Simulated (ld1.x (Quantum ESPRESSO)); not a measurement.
# Pseudopotential generation for N (Z = 7): ultrasoft, BP86, fully relativistic.

Input for ld1.x (Quantum ESPRESSO) 7.5:

```
&input
   title='N', zed=7., rel=2, dft='BP', iswitch=3,
   config='[He] 2s1 2p4', rel_dist='average',
   nld=3, rlderiv=2.05, eminld=-3.0, emaxld=5.0, deld=0.02
 /
 &inputp
   pseudotype=3, tm=.true., lloc=-2, rcloc=1.45,
   nlcc=.false.,
   file_pseudopw='N.UPF', file_wfcaegen='ae.wfc', file_wfcncgen='nc.wfc', file_beta='beta', file_chi='chi', file_wfcusgen='us.wfc'
 /
4
2S  1  0   1.00   0.00  0.95  1.30  0.0
2S  1  0   0.00   0.20  0.95  1.30  0.0
2P  2  1   4.00   0.00  1.70  1.90  0.0
2P  2  1   0.00   2.90  1.70  1.90  0.0
 &test
   configts(1)='2s1 2p4'
 /
```

Command:

```bash
ld1.x < N.in > N.out
```

Resulting log (shortened: banner, matrices, multipoles, cross overlaps and the repeated all-electron block are left out):

```
Program LD1 v.7.5
     --------------------------- All-electron run ----------------------------

     N
     dirac relativistic calculation

     atomic number is  7.00
     dft =BP   lsd =0 sic =0 latt =0  beta=0.20 tr2=1.0E-14
     Exchange-correlation= BP
                           (   1   1   1   1   0   0   0)
     mesh =1085 r(mesh) =  99.89202 a.u. xmin = -7.00 dx = 0.01250
     1 Ry =  13.60569312 eV, c = 137.03599908

     n l j   nl                  e(Ry)          e(Ha)          e(eV)
     Spin orbit split results
     1 0 0.5 1S 1( 2.00)       -28.3713       -14.1856      -386.0107
     2 0 0.5 2S 1( 1.00)        -1.4067        -0.7034       -19.1392
     2 1 0.5 2P 1( 1.33)        -0.5609        -0.2805        -7.6315
     2 1 1.5 2P 1( 2.67)        -0.5595        -0.2797        -7.6122
     Averaged results
     1 0     1S 1( 2.00)       -28.3713       -14.1856      -386.0107
     2 0     2S 1( 1.00)        -1.4067        -0.7034       -19.1392
     2 1     2P 1( 4.00)        -0.5600        -0.2800        -7.6186

     final scf error:  7.4E-15 reached in  19 iterations

     Etot =    -108.187498 Ry,     -54.093749 Ha,   -1471.965892 eV

     Ekin =     107.960051 Ry,      53.980026 Ha,    1468.871327 eV
     Encl =    -254.482955 Ry,    -127.241477 Ha,   -3462.416990 eV
     Eh   =      51.474611 Ry,      25.737306 Ha,     700.347767 eV
     Exc  =     -13.139205 Ry,      -6.569603 Ha,    -178.767996 eV

     normalization and overlap integrals

     s(1S/1S) =  1.000000  <r> =   0.2295  <r2> =    0.0713  r(max) =   0.1483
     s(2S/2S) =  1.000000  <r> =   1.3171  <r2> =    2.1053  r(max) =   1.0167
     s(2P/2P) =  1.000000  <r> =   1.4670  <r2> =    2.8333  r(max) =   0.9671
     s(2P/2P) =  1.000000  <r> =   1.4687  <r2> =    2.8399  r(max) =   0.9671

     ------------------------ End of All-electron run ------------------------

     --------------------- Generating US pseudopotential ---------------------

      Generating local potential from pseudized AE potential:
      Matching radius rcloc =   1.4500
      Enforcing V''(0)=0 (lloc=-2)

      Local pseudo, rcloc= 1.461 Estimated cut-off energy=    14.53 Ry

     Fully relativistic calculation: |psi|^2

     Wfc 2S LC norm =  0.99993648 SC norm =  0.00006210 missing  0.00000142

     Wfc 2P LC norm =  0.99995087 SC norm =  0.00004892 missing  0.00000021

     Wfc 2P LC norm =  0.99995095 SC norm =  0.00004604 missing  0.00000300

      Wfc   2S  rcut= 0.955  Using Troullier-Martins method
      Wfc-us  2S rcutus= 1.289  Estimated cut-off energy=    28.14 Ry

      Wfc   2S  rcut= 0.955  Using Troullier-Martins method
      Wfc-us  2S rcutus= 1.289  Estimated cut-off energy=    32.93 Ry

      Wfc   2P  rcut= 1.697  Using Troullier-Martins method
      Wfc-us  2P rcutus= 1.923  Estimated cut-off energy=    21.44 Ry

      Wfc   2P  rcut= 1.697  Using Troullier-Martins method
      Wfc-us  2P rcutus= 1.923  Estimated cut-off energy=    21.43 Ry

      Wfc   2P  rcut= 1.697  Using Troullier-Martins method
      Wfc-us  2P rcutus= 1.923  Estimated cut-off energy=    18.66 Ry

      Wfc   2P  rcut= 1.697  Using Troullier-Martins method
      Wfc-us  2P rcutus= 1.923  Estimated cut-off energy=    18.65 Ry

     ------------------- End of pseudopotential generation -------------------

     Computing logarithmic derivative in   2.06032
     Message from routine run_pseudo:
     Warning: convergence not achieved
     Computing logarithmic derivative in   2.06032
     Computing the partial wave expansion
     R is outside the sphere for l=    0 j= 0.50
     R is outside the sphere for l=    0 j= 0.50
     R is outside the sphere for l=    1 j= 0.50
     R is outside the sphere for l=    1 j= 0.50
     R is outside the sphere for l=    1 j= 1.50
     R is outside the sphere for l=    1 j= 1.50

     ---------------------- Testing the pseudopotential ----------------------

     N
     dirac relativistic calculation

     atomic number is  7.00   valence charge is  5.00
     dft =BP   lsd =0 sic =0 latt =0  beta=0.20 tr2=1.0E-14
     mesh =1085 r(mesh) =  99.89202 xmin = -7.00 dx = 0.01250

     n l  j  nl             e AE (Ry)       e PS (Ry)    De AE-PS (Ry)
     1 0 0.5 2S   1( 1.00)       -1.40670       -1.40671        0.00000
     2 1 0.5 2P   1( 1.33)       -0.56091       -0.56091       -0.00000
     2 1 1.5 2P   1( 2.67)       -0.55948       -0.55948        0.00000

     eps = 4.6E-12  iter =201

     Etot =    -108.187498 Ry,     -54.093749 Ha,   -1471.965892 eV
     Etotps =   -18.352424 Ry,      -9.176212 Ha,    -249.697444 eV

     Ekin =       7.881852 Ry,       3.940926 Ha,     107.238062 eV
     Encl =     -37.827027 Ry,     -18.913514 Ha,    -514.662922 eV
     Ehrt =      15.983146 Ry,       7.991573 Ha,     217.461780 eV
     Ecxc =      -4.433829 Ry,      -2.216915 Ha,     -60.325319 eV
     Epseu=       0.043434 Ry,       0.021717 Ha,       0.590955 eV

     ---------------------- End of pseudopotential test ----------------------
```

Generation and configuration tests took about 6 s on one core of a shared server CPU.
